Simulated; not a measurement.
Values are calculated unless marked as measured or tabulated.
All-electron atom: Db III in [Rn] 5f14 6d2 7s1. Code: a radial shooting solver on a logarithmic mesh with Libxc functionals. Model: scalar-relativistic Kohn-Sham, PBEsol, spin-polarised, spherical densities, finite nucleus; open shells are filled with parallel spins first (spin-orbit coupling, left out, can overturn this in heavy ions); Fermi nuclear charge, rms radius 5.96 fm (estimated from 0.836 A^(1/3) + 0.57 fm).

Local quantities along the radius. ELF = 1/(1 + alpha^2) is the electron localisation function; alpha = (tau - tau_W)/tau_unif compares the Pauli kinetic energy density with that of the uniform gas (summed over spins); r v_xc is r times the local exchange-correlation potential of spin up (hartree bohr); -r V(r) is the screened charge that the Kohn-Sham potential of spin up presents (atomic units). tau is taken from the large components.

r (bohr)	ELF	alpha	r v_xc	-r V(r)
0.001219	1.000	0.02192	-0.1990	104.0
0.001665	0.999	0.02879	-0.2364	103.7
0.002257	0.998	0.03985	-0.2795	103.2
0.003083	0.996	0.06024	-0.3289	102.5
0.004212	0.990	0.1008	-0.3805	101.6
0.005754	0.965	0.1906	-0.4291	100.5
0.007861	0.859	0.4059	-0.4682	98.96
0.01074	0.564	0.8799	-0.4955	97.02
0.01467	0.341	1.391	-0.5277	94.54
0.02004	0.444	1.120	-0.6220	91.44
0.02738	0.696	0.6603	-0.7654	87.59
0.03711	0.732	0.6046	-0.8658	82.98
0.0507	0.466	1.071	-0.8897	77.31
0.06927	0.388	1.256	-0.9671	70.68
0.09463	0.673	0.6977	-1.182	63.15
0.1293	0.559	0.8876	-1.225	54.83
0.1766	0.351	1.360	-1.230	46.01
0.2413	0.688	0.6731	-1.489	37.19
0.3296	0.530	0.9423	-1.409	28.92
0.4503	0.341	1.389	-1.296	21.52
0.6103	0.643	0.7449	-1.479	15.23
0.8338	0.506	0.9882	-1.413	10.04
1.139	0.486	1.029	-1.303	6.574
1.556	0.480	1.041	-1.171	4.543
2.126	0.341	1.391	-1.001	3.485
2.904	0.378	1.282	-0.8391	2.963
3.968	0.251	1.729	-0.5221	2.539
5.421	0.027	6.013	-0.3827	2.384
7.405	0.000	63.59	-0.1442	2.144

On this mesh the ELF has minima near r = 0.015, 0.059, 0.18, 0.38 bohr, which separate the shells, and maxima near 0.032 (0.75), 0.11 (0.69), 0.28 (0.69), 0.61 (0.64), 1.3 (0.51), 2.9 (0.38).

Timing: the calculation behind this took 0.43 s of wall time on one thread (processor not recorded).
